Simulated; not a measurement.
Excited configurations of Rn+: one electron is placed in a higher orbital outside [Hg] 6p4. The ground configuration is [Hg] 6p5. Calculated with a radial shooting solver on a logarithmic mesh with Libxc functionals: scalar-relativistic Kohn-Sham, PBEsol, spin-polarised, spherical densities, finite nucleus; open shells are filled with parallel spins first (spin-orbit coupling, left out, can overturn this in heavy ions); Fermi nuclear charge, rms radius 5.6915 fm. Excitation = E - E(ground); binding = E(ion) - E, where the ion is the core of charge +2; n* = 2/sqrt(2 binding) in atomic units, and the quantum defect is n - n*.

| outer orbital | excitation (eV) | binding (eV) | n* | quantum defect | eigenvalue (eV) | <r> (bohr) |
|---|---|---|---|---|---|---|
| 6d | 11.607 | 8.242 | 2.570 | 3.430 | -5.579 | 3.877 |
| 6f | 16.764 | 3.085 | 4.200 | 1.800 | -2.236 | 10.66 |
| 7s | 10.157 | 9.693 | 2.370 | 4.630 | -7.586 | 4.491 |
| 7p | 12.993 | 6.856 | 2.817 | 4.183 | -5.355 | 5.854 |
| 7d | 15.593 | 4.256 | 3.576 | 3.424 | -3.280 | 8.743 |
| 7f | 17.716 | 2.133 | 5.051 | 1.949 | -1.655 | 17.15 |

Estimate the row for 5f.

Answer. excitation (eV) 15.668; binding (eV) 4.182; n* 3.608; quantum defect 1.392; eigenvalue (eV) -2.526; <r> (bohr) 6.168. The Delta-SCF ionisation energy is 19.849 eV (NIST Atomic Spectra Database: 19.0 eV, theoretical). Self-interaction in the functional shifts the binding energies and quantum defects, so they are the method's values and not measured ones. Open shells are spherical and high-spin; term and fine-structure splittings are not resolved. Spin-orbit splitting is averaged out at the scalar-relativistic level.

Run times: 9 timed runs behind this needed 0.36 to 0.71 s of wall time each (median 0.43 s), on one thread (processor not recorded).
